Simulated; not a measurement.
Results of a calculation; reference values are marked as such.
Coherent X-ray form factor from a spherical all-electron density. Code: a radial shooting solver on a logarithmic mesh with Libxc functionals. Model: scalar-relativistic Kohn-Sham, OLYP, spin-polarised, spherical densities, point nucleus.

sin(theta)/lambda (1/angstrom)  f0 (electrons)
0.05                                   102.153
0.1                                     99.747
0.15                                    96.131
0.2                                     91.745
0.25                                    87.002
0.3                                     82.218
0.4                                     73.259
0.5                                     65.575
0.6                                     59.167
0.8                                     49.333
1                                       42.247
1.25                                    35.778
1.5                                     30.793
2                                       22.946

The species is in the configuration that NIST lists as its ground one. Which atom or ion scatters so?

Answer. The bohrium ion Bh4+, [Rn] 5f14 6d3. Extrapolating in s^2 from the first two rows gives f0(0) = 103.0, near the electron count 103; among species with that count, the fall with angle is slower the higher Z, and the table is that of Z = 107; from so few rows the species is fixed only to a neighbour or two.

Time and hardware: the calculation behind this took 0.52 s of wall time on one thread of Arm Neoverse N1. The host was shared, so the time is rough.
